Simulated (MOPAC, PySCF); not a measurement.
CH₇B₃, SMILES `BC(B)B`, neutral singlet in the gas phase. 

Z-matrix (Å, degrees):
```
C
H 1 1.0847
B 1 1.5502 2 116.55
H 3 1.1878 1 122.15 2 -179.98
H 3 1.1914 4 119.64 1 -179.99
B 1 1.5502 2 116.57 3 -119.99
H 6 1.1878 1 122.14 2 179.98
H 6 1.1914 7 119.64 1 180.00
B 1 1.5502 2 116.55 3 120.00
H 9 1.1878 1 122.15 2 -180.00
H 9 1.1914 10 119.64 1 180.00
```
Charge 0, spin multiplicity 1.

All levels are single points at this geometry (B3LYP-D3(BJ)/def2-TZVP); Pople sets use spherical d functions. Orbital energies aren't observables, and empty levels follow the basis.

B3LYP/3-21G in PySCF gives dipole (D) = 0.46.

### Question
Estimate the dipole (D) from each of these levels: B3LYP-D3(BJ)/def2-TZVP in PySCF; PBE-D3(BJ)/def2-TZVP in PySCF; B3LYP/6-31G* in PySCF; BP86/6-31G* in PySCF; M06-2X/6-31G* in PySCF; SVWN5/6-31G* in PySCF; HF/6-31G* in PySCF; HF/STO-3G in PySCF; AM1 in MOPAC; PM3 in MOPAC; PM6 in MOPAC; PM7 in MOPAC.

### Answer

```json
[
 {"level": "B3LYP-D3(BJ)/def2-TZVP in PySCF", "dipole (D)": "0.54"},
 {"level": "PBE-D3(BJ)/def2-TZVP in PySCF", "dipole (D)": "0.63"},
 {"level": "B3LYP/6-31G* in PySCF", "dipole (D)": "0.56"},
 {"level": "BP86/6-31G* in PySCF", "dipole (D)": "0.64"},
 {"level": "M06-2X/6-31G* in PySCF", "dipole (D)": "0.52"},
 {"level": "SVWN5/6-31G* in PySCF", "dipole (D)": "0.67"},
 {"level": "HF/6-31G* in PySCF", "dipole (D)": "0.39"},
 {"level": "HF/STO-3G in PySCF", "dipole (D)": "0.21"},
 {"level": "AM1 in MOPAC", "dipole (D)": "0.04"},
 {"level": "PM3 in MOPAC", "dipole (D)": "0.28"},
 {"level": "PM6 in MOPAC", "dipole (D)": "0.07"},
 {"level": "PM7 in MOPAC", "dipole (D)": "0.10"}
]
```
